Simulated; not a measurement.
Correlation energies of C₃H₅Cl₃HfTe, SMILES `C=CC[Te][Hf]([Cl])([Cl])[Cl]` by basis set

```xyz
13

C     1.309   -0.503   -0.374
C     0.402   -0.997    0.487
C    -0.815   -1.733    0.099
Te   -2.358   -0.197    0.118
Hf   -0.355    1.769   -0.065
Cl    1.016    2.189    1.794
Cl    0.645    2.148   -2.147
Cl   -1.940    3.464    0.066
H     1.242   -0.702   -1.438
H     2.187    0.025   -0.019
H     0.533   -0.816    1.552
H    -1.103   -2.488    0.827
H    -0.763   -2.159   -0.901
```

Total charge 0; spin multiplicity 1. Correlated methods include outer-core shells of Hf, Te, which these sets cover unevenly. Te, Hf: def2 effective core potential. All single points use the PBE0-D4/def2-TZVP geometry. It is one conformer, not always the lowest. Frozen core, restricted reference.

| basis | HF (Eh) | MP2 corr. |
| --- | --- | --- |
| def2-SVP | -1809.22954 | -1.15313 |
| def2-TZVPP | -1809.85931 | -1.85927 |
| def2-QZVPP | -1809.90425 | -2.15698 |

Problem. Estimate the CCSD correlation energy and the (T) correction in each basis where they were run (hartree).

Solution. 
| basis | CCSD corr. | (T) |
| --- | --- | --- |
| def2-SVP | -1.21333 | -0.04429 |
| def2-TZVPP | -1.88504 | -0.08323 |

Wall-clock times of runs on this molecule (13 atoms): PBE0-D4/def2-TZVPP single point, 4.2 s; MP2/def2-QZVPP single point, 8.1 s; PBE0-D4/def2-QZVPP single point, 8.5 s; PBE0-D4/def2-TZVP vibrational analysis, 4.4 min. They ran on one NVIDIA H100 GPU, with 2 threads of AMD EPYC 7R13. The hosts and some GPUs were shared with other jobs. The program was a development build.
